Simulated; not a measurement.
A nudged elastic band was laid between two geometries of CH₇AlFNSi (12 atoms, charge 0, multiplicity 1).

The calculation used RKS PBE0-D4/def2-SVP.

```yaml
movable_images: 5
climbing_image: yes
spring: 5.0 eV/Å²
optimiser: quadratic models (default)
start_path: through a guess of the saddle point
force_threshold: 0.03 eV/Å
iteration_limit: 60
end_points: relaxed
```

Initial state:

```xyz
12
Properties=species:S:1:pos:R:3
C -0.861 -1.888 0.392
Al -0.002 -0.384 1.253
F 0.251 -0.387 2.904
N 0.591 1.078 0.419
Si 0.557 1.509 -1.265
H -0.193 -2.765 0.393
H -1.774 -2.184 0.932
H -1.132 -1.676 -0.654
H 1.030 1.775 1.020
H 1.928 1.689 -1.841
H -0.195 2.779 -1.517
H -0.123 0.400 -2.001
```

Final state:

```xyz
12
Properties=species:S:1:pos:R:3
C -1.089 -2.186 0.707
Al -0.011 -0.575 0.718
F 0.907 -0.200 2.059
N 0.072 0.566 -0.650
Si 0.952 2.060 -0.837
H -0.459 -3.080 0.847
H -1.812 -2.175 1.539
H -1.653 -2.314 -0.230
H -0.494 0.321 -1.460
H 0.038 3.233 -1.021
H 1.858 2.027 -2.030
H 1.768 2.268 0.393
```

Problem. Which bonds break or form, and what moves?

Solution. No bond is made or broken.

Problem. What energy profile does the band end with?

Solution. The run converged. The highest image is number 3 of 0 to 6, 0.272 eV above the first end and 0.239 eV above the last; the last end lies 0.033 eV above the first. A vibrational analysis at the climbing image gives one clearly imaginary mode, 120i cm⁻¹: a first-order saddle point.

```json
{"image": "0", "path coordinate (Å)": "0.00", "energy (eV)": "0.000"}
{"image": "1", "path coordinate (Å)": "1.52", "energy (eV)": "0.019"}
{"image": "2", "path coordinate (Å)": "3.05", "energy (eV)": "0.138"}
{"image": "3", "path coordinate (Å)": "4.57", "energy (eV)": "0.272"}
{"image": "4", "path coordinate (Å)": "5.83", "energy (eV)": "0.183"}
{"image": "5", "path coordinate (Å)": "7.08", "energy (eV)": "0.070"}
{"image": "6", "path coordinate (Å)": "8.34", "energy (eV)": "0.033"}
```

Problem. What is the geometry of the highest image?

Solution. 
```xyz
12
Properties=species:S:1:pos:R:3
C -1.173 -1.857 0.774
Al 0.057 -0.382 1.016
F 1.274 -0.590 2.142
N 0.017 1.167 0.108
Si 0.943 1.499 -1.319
H -0.752 -2.567 0.040
H -1.334 -2.420 1.707
H -2.149 -1.530 0.382
H -0.522 1.949 0.474
H 2.012 2.532 -1.133
H 0.101 1.942 -2.476
H 1.601 0.200 -1.681
```

Problem. What are the harmonic wavenumbers there?

Solution. 120i, 25, 83, 97, 185, 217, 259, 303, 537, 632, 676, 709, 711, 779, 871, 922, 927, 960, 998, 1096, 1214, 1421, 1423, 2201, 2204, 2215, 3050, 3145, 3172, 3614 cm⁻¹.

Run time: 4.7 min on 2 threads of Intel(R) Xeon(R) Platinum 8488C (Sapphire Rapids) (shared host), peak memory 0.29 GiB.
